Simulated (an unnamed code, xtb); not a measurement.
One start relaxed at several levels (xtb for GFN2-xTB, else the unnamed code in def2-TZVP; the unnamed code runs restricted): SiFCl3, start shape: square pyramidal with the centre at the apex.

```xyz
5

Si     0.2111     0.5183     0.4246
F     -0.0954     1.1881    -1.1273
Cl    -1.9477     0.2554     0.3069
Cl     0.0309    -1.5369     1.1228
Cl     1.8011    -0.4248    -0.7271
```
Charge 0, spin multiplicity 1.

Bonds are judged by distance (1.2 times the sum of covalent radii, 1.32 for bridging hydrogen, 1.5 where pieces are held stiffly; atoms across a flat four-ring of two O, N, S or halogen bridges, and doubly bridged s-block atoms, are not joined).

```tsv
level	first stationary point	lowering from it (kcal/mol)	final structure	point group	Cl–Si bonds (Å)	F–Si bonds (Å)	lowest mode (cm⁻¹)	rough cost (core-s, shared machine)
GFN2-xTB	minimum	0.0	same bonds, tetrahedral	C3v	1.994	1.610	122	-
PBE	minimum	0.0	same bonds, tetrahedral	C3v	2.032	1.595	154	200
B3LYP (VWN5)	minimum	0.0	same bonds, tetrahedral	C3v	2.028	1.582	159	300
```
